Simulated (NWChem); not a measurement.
System: CH3BO; SMILES of its parts B.[C-]#[O+]

Input file for NWChem:

```
start job
memory heap 200 mb stack 900 mb global 1100 mb
geometry units angstroms noautosym nocenter noautoz
  B      0.000000     0.000000    -1.325619
  H     -0.260104    -1.157116    -1.650001
  H     -0.872040     0.803815    -1.650001
  H      1.132144     0.353302    -1.650001
  O      0.000000     0.000000     1.335127
  C      0.000000     0.000000     0.186452
end
basis spherical
  * library 3-21g
end
dft
  xc xpbe96 cpbe96
  iterations 150
end
tddft
  cis
  nroots 6
  notriplet
end
task tddft energy
```

STO-3G and 3-21G are far too small for this property and stand as cheap habits. The geometry was optimised at PBE-D3(BJ)/def2-SVP.

Vertical excitations in the gas phase.

Task: Give the results of this calculation. (PBE/3-21G, TDA.) Quantities: basis functions; lowest excitation, singlet (eV); oscillator strength of that lowest state; lowest state with f > 0.02, singlet (eV); oscillator strength of that bright state; orbital gap (eV).

Result: 
| Quantity | Result |
|---|---|
| number of basis functions | 33 |
| lowest excitation, singlet (eV) | 5.68 |
| oscillator strength of that lowest state | 0.000 |
| lowest state with f > 0.02, singlet (eV) | 7.98 |
| oscillator strength of that bright state | 0.063 |
| orbital gap (eV) | 5.68 |
